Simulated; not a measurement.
Results at the PBE0-D4/def2-TZVP geometry: HOMO–LUMO gap (PBE0/def2-TZVPP) 6.71 eV; LUMO energy (B3LYP/def2-TZVPP) -2.96 eV; HOMO–LUMO gap (PBE/def2-TZVPP) 4.07 eV.

Each molecule was computed in one conformer, which needn't be the lowest.

Problem. Which molecule gave them?
A. `[CH3][Sn]([CH3])([CH3])[Cl]`
B. `[SiH3][Sn]([Cl])([Cl])[Cl]`
C. `[CH3][SnH3]`
D. `O[Si](O)(O)[O][Sn]([Cl])([Cl])[Cl]`

Solution. D. The others give `[CH3][Sn]([CH3])([CH3])[Cl]`: 8.09, -0.14, 5.89; `[CH3][SnH3]`: 8.68, 0.00, 6.79; `[SiH3][Sn]([Cl])([Cl])[Cl]`: 6.49, -2.45, 4.44.

B3LYP here is the variant with VWN-RPA as its local correlation; programs differ in this.

Wall times of runs on species here: PBE0-D4/def2-TZVP vibrational analysis (4 runs), 30 s to 2.9 min each. They ran on 2 to 5 threads of AMD EPYC 7R13 or Intel Xeon at 2.6 GHz (where recorded), plus one NVIDIA H100 GPU for 2 of the runs. Some shared hosts and GPUs; development build.
